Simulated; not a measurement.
Compare A (`O=C([SiH3])[SeH]`) with its isomer B (`O[SiH]1C[Se]1`).

Computed with an electronic-structure code on PBE0-D4/def2-TZVP structures; ΔE is electronic, products minus reactants. CCSD(T)/CBS adds triple-zeta CCSD(T) − MP2 to the extrapolated MP2 energy (def2 sets, frozen cores). Functionals use def2-TZVPP. For Se outer-core shells are correlated without core-valence functions, which leaves a few kJ/mol of doubt a bond. Scalar relativity is left out up to krypton. One conformer a species, not always the lowest.

A:

Z-matrix (Å, degrees):
```
Si
C 1 1.926
H 1 1.482 2 107.0
H 1 1.483 2 110.7 3 120.9
H 1 1.482 2 106.9 3 -118.6
Se 2 1.957 1 119.3 3 -124.0
O 2 1.196 1 121.1 3 56.4
H 6 1.467 2 94.3 1 0.8
```

B:

Z-matrix (Å, degrees):
```
Si
C 1 1.821
Se 1 2.219 2 59.7
O 1 1.633 2 116.2 3 113.5
H 1 1.477 2 120.8 3 -105.7
H 2 1.085 1 119.3 3 -103.8
H 2 1.085 1 121.6 3 103.6
H 4 0.958 1 118.8 2 -157.5
```

Task: Which isomer does CCSD(T)/CBS put lower? Give the gap. (Estimate.)

Result: The calculation gave: B, by 51.6 kcal/mol.

Task: Give E(B) − E(A) in kcal/mol with CCSD(T)/def2-TZVPP, ωB97M-V, CCSD/def2-TZVPP, PBE-D4, MP2/def2-TZVPP, HF/def2-TZVPP, r2SCAN-D4. (Best estimate.)

Result: The calculation gave: CCSD(T)/def2-TZVPP -48.9, ωB97M-V -50.5, CCSD/def2-TZVPP -50.1, PBE-D4 -43.9, MP2/def2-TZVPP -53.8, HF/def2-TZVPP -48.2, r2SCAN-D4 -47.9. None reverses the order clearly.

Largest T1 diagnostic: 0.015.

In def2-TZVPP, CCSD(T) changes the Hartree–Fock value by −0.8 kcal/mol (the triples alone add +1.2 kcal/mol) and MP2 changes it by −5.7 kcal/mol. From PBE to PBE0 (25 % exact exchange), in def2-TZVPP and without D4, E(B) − E(A) moves by −6.0 kcal/mol.

Wall times of runs on species here (8 atoms): PBE-D4/def2-TZVPP single point (2 runs), 1.9 s each; PBE0-D4/def2-TZVPP single point (2 runs), 2.5 s each; B97M-V/def2-TZVPP single point, 7.5 s; wB97M-V/def2-TZVPP single point (2 runs), 9 to 9.5 s each; CCSD(T)/def2-TZVPP single point (2 runs), 77 to 86 s each; PBE0-D4/def2-TZVP vibrational analysis, 93 s. They ran on 4 threads of Arm Neoverse V1. The hosts were shared, so the times are rough. The program was a development build.
